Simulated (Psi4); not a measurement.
The Psi4 input:
```
memory 2 GB

molecule {
-1 1
F     0.89078177    0.53153739   -0.92508546
B    -0.00000000   -0.00000000   -0.00000000
F    -0.83024292   -0.91871079   -0.63124832
F     0.70834924   -0.63533727    1.01311163
F    -0.76888809    1.02251067    0.54322215
}

set {
  basis def2-svp
  freeze_core true
}

energy('mp3')
print_variables()
```

What does this run give for the nuclear repulsion energy, MP2 correlation energy, total energy, number of basis functions?


```yaml
nuclear_repulsion_energy: 181.8425 Eh
MP2 correlation energy: -0.8261 Eh
total_energy: -423.2208 Eh
number_of_basis_functions: 70
```

The total energy is the MP3 one. Tetrafluoroborate binds its extra electron strongly, but total and correlation energies in a basis as small as def2-SVP are far from the basis-set limit.
